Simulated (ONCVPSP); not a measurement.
Pseudopotential generation for Ni (Z = 28): ONCV, Wu-Cohen, scalar-relativistic.

| Quantity | Value |
| --- | --- |
| Element | Ni (Z = 28) |
| Generator | ONCVPSP 4.0.1 |
| Type | optimised norm-conserving Vanderbilt (ONCV) |
| Functional | Wu-Cohen |
| Relativity | scalar-relativistic |
| Frozen core | [Ne] |
| Valence charge | 18 |
| Reference configuration | 3s2 3p6 3d8 4s1.5 (charge +0.5) |
| Partial waves | 3s+4s: rc 1.50 bohr, ncon 4, nbas 8, qcut 6.7 1/bohr, 2 projectors; 3p: rc 0.95 bohr, ncon 4, nbas 9, qcut 12.9 1/bohr, 2 projectors, debl 2.2 Ha; 3d: rc 1.05 bohr, ncon 4, nbas 9, qcut 15.7 1/bohr, 3 projectors, debl 1.3 Ha |
| Local potential | polynomial inside 0.60 bohr (lpopt 5, dvloc0 0 Ha) |
| Core correction | Teter function, fcfact 3.75, rcfact 1.25 |

In the p channel the program set the typed energies aside and used -2.781, 0.250 Ha.

All-electron outer shells of the reference configuration (Wu-Cohen, scalar-relativistic, ld1.x):

```tsv
shell	level (eV)	outermost node (bohr)	outermost maximum (bohr)
2p	-849.04	–	0.16
3s	-115.20	0.30	0.64
3p	-75.68	0.27	0.65
3d	-13.25	–	0.63
4s	-9.32	0.92	2.18
```

Task: Estimate the cutoffs (Ha) at which the residual kinetic energy of the hardest occupied pseudo-wave falls to 1 and 0.1 mHa per electron.

Result: 91 Ha and 103 Ha.

Task: What does a ghost test show?

Result: No bound ghost flagged; GHOST(+) flagged for s at 177.6 eV.

Task: Which valence shell sets the plane-wave cutoff?

Result: 3d: 91 Ha for 1 mHa per electron, against 39 Ha for 3p.

Task: Tests: 3s2 3p6 3d8 4s2; 3s2 3p6 3d8 4s1; 3s2 3p6 3d8 4s0; 3s2 3p5 3d8 4s2. Which has the largest error in its energy relative to the reference configuration, and how large is it?

Result: 3s2 3p5 3d8 4s2, with -2.9 meV (all-electron minus pseudo) on +75.72 eV.

Cost: the ONCVPSP run behind this took 4.4 s of wall time on one thread (processor not recorded).
